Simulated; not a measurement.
Reactions of C2H9GeN, SMILES `NC[CH2][GeH3]`.

Program: an electronic-structure code. Geometries: PBE0-D4/def2-TZVP. ΔE: electronic, gas phase. CCSD(T)/CBS adds triple-zeta CCSD(T) − MP2 to the extrapolated MP2 energy (def2 sets, frozen cores). This one scheme is used for every species, atoms too. DFT in def2-TZVPP. B3LYP here is the variant with VWN-RPA as its local correlation; programs differ in this. No spin–orbit coupling; open shells (•) take unrestricted orbitals. Spin–orbit coupling would lower the free atoms: a little for C; clearly for Ge. For Ga, Ge, Se outer-core shells are correlated without core-valence functions, so the limit isn't a true one: a few kJ/mol of doubt a bond, and 10 to 20 or more in all where bonds break to atoms. Scalar relativity is left out up to krypton. One conformer a species, not always the lowest.

```csv
reaction,CCSD(T)/CBS(def2) (kJ/mol)
`NC[CH2][GeH3]` + `N[SiH2]S` → `N[SiH2][GeH3]` + `NCCS`,82
`NC[CH2][GeH3]` → 2 C• + Ge• + 9 H• + N•,4432
`NC[CH2][GeH3]` + `[SiH3][SeH]` → `[SiH3][Se][GeH3]` + `CCN`,?
`NC[CH2][GeH3]` + `SS` → `NCSS` + `[CH3][GeH3]`,-25
`NC[CH2][GeH3]` + `N[SiH3]` → `[SiH3]N[CH2][GeH3]` + CH₃NH₂,53
`NC[CH2][GeH3]` + `[SH][GaH][Cl]` → `[Cl][GaH][GeH3]` + `NCCS`,84
`NC[CH2][GeH3]` → `CC[NH][GeH3]`,-16
`NC[CH2][GeH3]` + `CC=N` → `C/C=[N]\[GeH3]` + `CCN`,?
`NC[CH2][GeH3]` + CH₃OH → `C[O][GeH3]` + `CCN`,?
`NC[CH2][GeH3]` → `[CH3][GeH2][CH2]N`,-18
```

(1) Fill in the missing values. (An estimate is asked.)

Largest T1 diagnostic: 0.013, for `C/C=[N]\[GeH3]`.

## Answers

(1) The program gave: `NC[CH2][GeH3]` + `[SiH3][SeH]` → `[SiH3][Se][GeH3]` + `CCN`: -79.2 kJ/mol; `NC[CH2][GeH3]` + `CC=N` → `C/C=[N]\[GeH3]` + `CCN`: -7.4 kJ/mol; `NC[CH2][GeH3]` + CH₃OH → `C[O][GeH3]` + `CCN`: -36.2 kJ/mol.

Wall times of runs on species here (4 to 13 atoms): PBE0-D4/def2-TZVPP single point (21 runs), 0.6 to 4.8 s each on 2 to 4 threads; PBE0-D4/def2-TZVP vibrational analysis (18 runs), 11 s to 2.5 min each on 2 to 4 threads, plus one NVIDIA H100 GPU for one of the runs. They ran on various AMD EPYC, Arm Neoverse and Intel Xeon processors (where recorded). Some hosts and some GPUs were shared, and the program was a development build.
